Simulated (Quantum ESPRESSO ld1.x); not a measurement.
The numbers below are computed, except where a source is named.
Species: Fm XXVII. Configuration: [Xe] 4f14 5d6. Code: ld1.x of Quantum ESPRESSO 7.5. Model: Dirac Kohn-Sham, PBEsol, spin-unpolarised, spherical densities, point nucleus; open shells are shared between the two j in proportion to 2j + 1.

Normalised radial functions P(r) = r R(r) (large component), r in bohr:

```
   r/bohr * 4f7/2 (the largest magnitude, 1.92, reaches the edge; | marks zero)
0.0009749 *
 0.001269 *
 0.001653 *
 0.002152 *
 0.002803 *
 0.003649 *
 0.004752 *
 0.006188 *
 0.008057 *
  0.01049 *
  0.01366 *
  0.01793 *
  0.02335 *
   0.0304 |*
  0.03959 | *
  0.05155 |   *
  0.06713 |       *
  0.08741 |              *
   0.1138 |                         *
   0.1482 |                                      *
    0.193 |                                                 *
   0.2513 |                                                      *
   0.3272 |                                                *
   0.4295 |                                 *
   0.5592 |                 *
   0.7282 |      *
   0.9482 | *
    1.235 *
    1.608 *
    2.093 *
```

4f7/2: eigenvalue -1222.3 eV, 0 radial nodes, <r> = 0.303 bohr, 90 % of the charge inside 0.463 bohr.

Timing: the run behind this needed 0.71 s of wall time on one thread (processor not recorded).
